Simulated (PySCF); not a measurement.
PySCF was given this input:
```python
from pyscf import gto, scf, dft

mol = gto.M(
    atom='''
F     0.00000000    0.00000000    0.00000000
''',
    basis='cc-pvtz',
    spin=1,
    verbose=4,
)

mf = dft.UKS(mol)
mf.xc = 'b97m_v'
mf.grids.atom_grid = (99, 590)
mf.grids.prune = None
mf.kernel()
```

Question: What does this run give for the dipole moment, HOMO energy, number of basis functions, <S^2>, total energy?

Answer: 
| Property | Result |
|---|---|
| dipole moment | 0.00 D |
| HOMO energy | -10.72 eV |
| number of basis functions | 30 |
| <S^2> | 0.752 |
| total energy | -99.724348 Ha |

These values belong to the state on which the SCF converged, which isn't shown to be the lowest.
